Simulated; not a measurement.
Gas-phase electronic energies from the program, PBE0-D4/def2-TZVP geometries. CCSD(T)/CBS is the MP2 limit (def2-TZVPP, def2-QZVPP) plus CCSD(T) − MP2 in def2-TZVPP, frozen cores. This one scheme is used for every species. DFT in def2-TZVPP. HSE06 is defined as in plane-wave codes. For Ga outer-core shells are correlated without core-valence functions, which leaves a few kJ/mol of doubt a bond. Scalar relativity is left out up to krypton. One conformer a species, not always the lowest. Close contacts that the SMILES don't draw, and that count in the energies: Ga···F 2.19 Å in `[F][GaH][CH2][GaH2]`.

Consider the redistribution: `[F][GaH][CH2][GaH2]` + `NBF` → `[NH2][GaH2]` + `FB[CH2][GaH][F]`.

```tsv
level	ΔE (kJ/mol)
B97M-V	78.2
PBE0-D4	79.7
HSE06-D4	79.5
r2SCAN0	81.9
BHLYP	75.4
HF/def2-TZVPP	67.3
SCS-MP2/def2-QZVPP	73.2
HF/CBS(def2)	63.9
```

(1) What does CCSD(T)/CBS give? (An estimate is asked.)

Largest T1 diagnostic among the species: 0.014.

## Answers

(1) The calculation gave: +76.3 kJ/mol. The listed levels differ from it by 1.9, 3.4, 3.2, 5.6, -0.9, -9.0, -3.1, -12.4 kJ/mol.

In def2-TZVPP, CCSD(T) changes the Hartree–Fock value by +12.7 kJ/mol (the triples alone add +2.1 kJ/mol) and MP2 changes it by +12.4 kJ/mol. At CCSD(T), def2-SVP lies +7.8 kJ/mol from the extrapolated value and def2-TZVPP +3.7 kJ/mol.

CCSD(T)/CBS has its own doubt, a few kJ/mol and more with outer-core shells, so smaller differences from it don't rank the levels.

Wall times of runs on species here (6 to 9 atoms): HSE06-D4/def2-TZVPP single point, 0.55 s on 2 threads; B97M-V/def2-TZVPP single point (4 runs), 1 to 12 s each on 2 to 4 threads; MP2/def2-QZVPP single point (2 runs), 14 to 24 s each on 4 threads; CCSD(T)/def2-QZVPP single point (2 runs), 34 s to 2.8 min each on 2 to 4 threads. They ran on various AMD EPYC, Arm Neoverse and Intel Xeon processors (where recorded). Some hosts were shared, and the program was a development build.
